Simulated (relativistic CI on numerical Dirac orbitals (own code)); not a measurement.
Calculated levels, Db⁷⁶⁺

Computed by Dirac-Coulomb-Breit CI, KLI orbitals optimised for each configuration, model QED (radiative potential, 1s self-energy scaled to tabulated hydrogen-like ionisation energies), unscaled Slater integrals (own radial code, finite nucleus).

Configuration list (outside the closed core [Ar]): 3d¹⁰4s, 3d¹⁰4p, 3d¹⁰4d, 3d¹⁰4f, 3d¹⁰5s, 3d¹⁰5p, 3d¹⁰5d, 3d¹⁰5f, 3d¹⁰5g, 3d⁹4s², 3d⁹4p², 3d⁸4s4p², 3d¹⁰6s, 3d⁹4p4d, 3d¹⁰6p, 3d⁹4s4p. Levels of other configurations are missing.

The lowest level is 3d¹⁰4s ²S1/2, with 100 % of that term; Hund's rules for 3d¹⁰4s give ²S with J = 1/2, in agreement.

```csv
No.,Configuration,Term,J,E (Ry),%,Next component (%),jj configuration (%)
1,3d¹⁰4s,²S,1/2,0.000,100,,4s (100)
2,3d¹⁰4p,²P°,1/2,13.741,100,,4p1/2 (100)
3,3d¹⁰4p,²P°,3/2,63.161,100,,4p3/2 (100)
4,3d¹⁰4d,²D,3/2,82.224,100,,4d3/2 (100)
5,3d¹⁰4d,²D,5/2,91.639,100,,4d5/2 (100)
6,3d¹⁰4f,²F°,5/2,111.156,100,,4f5/2 (100)
7,3d¹⁰4f,²F°,7/2,114.132,100,,4f7/2 (100)
8,3d¹⁰5s,²S,1/2,197.872,100,,5s (100)
9,3d¹⁰5p,²P°,1/2,204.603,100,,5p1/2 (100)
10,3d¹⁰5p,²P°,3/2,228.209,100,,5p3/2 (100)
11,3d¹⁰5d,²D,3/2,237.462,100,,5d3/2 (100)
12,3d¹⁰5d,²D,5/2,242.116,100,,5d5/2 (100)
13,3d¹⁰5f,²F°,5/2,250.900,100,,5f5/2 (100)
14,3d¹⁰5f,²F°,7/2,252.542,100,,5f7/2 (100)
15,3d¹⁰5g,²G,7/2,257.419,100,,5g7/2 (100)
16,3d¹⁰5g,²G,9/2,258.177,100,,5g9/2 (100)
17,3d⁹4s²,²D,5/2,258.203,100,,3d5/2^5 (100)
18,3d⁹4s4p,⁴D°,5/2,270.221,29,28 ⁴P°,3d5/2^5 4s 4p1/2 (100)
19,3d⁹4s4p,²F°,7/2,271.216,42,35 ⁴F°,3d5/2^5 4s 4p1/2 (100)
20,3d⁹4s4p,²F°,5/2,271.316,38,28 ²D°,3d5/2^5 4s 4p1/2 (100)
21,3d⁹4s4p,²P°,3/2,271.423,39,31 ²D°,3d5/2^5 4s 4p1/2 (100)
22,3d⁹4s²,²D,3/2,283.955,100,,3d3/2^3 3d5/2^6 (100)
23,3d⁹4p²,²D,5/2,285.687,37,18 ⁴D,3d5/2^5 4p1/2^2 (100)
24,3d⁹4s4p,⁴F°,3/2,295.999,64,17 ²D°,3d3/2^3 3d5/2^6 4s 4p1/2 (100)
25,3d⁹4s4p,²F°,5/2,296.985,40,34 ⁴F°,3d3/2^3 3d5/2^6 4s 4p1/2 (100)
26,3d⁹4s4p,²P°,3/2,297.264,29,27 ²D°,3d3/2^3 3d5/2^6 4s 4p1/2 (100)
27,3d¹⁰6s,²S,1/2,297.271,100,,6s (100)
28,3d⁹4s4p,⁴D°,1/2,297.372,52,42 ²P°,3d3/2^3 3d5/2^6 4s 4p1/2 (100)
29,3d¹⁰6p,²P°,1/2,301.018,100,,6p1/2 (100)
30,3d⁹4p²,²D,3/2,311.592,43,32 ⁴F,3d3/2^3 3d5/2^6 4p1/2^2 (100)
```

Energies count from the lowest computed level; ° marks odd parity. Filled j subshells are mostly left out of the jj labels.

The mean weight of the leading LS term, summed over parents, in these 30 levels is 80 %, and that of the leading jj configuration (from the same eigenvectors) 100 %, so jj coupling describes them better and the LS labels are nominal.

At this charge energies of transitions that change n are usually good to better than 1 %, and those within a shell (Δn = 0) to a few per cent.

LS names give the leading component of a level, which can be under half, so a name can repeat, a term be missing and a line seem to break the LS rules.

Cost: the calculation behind this took 0.95 s (wall time) on one thread (processor not recorded).
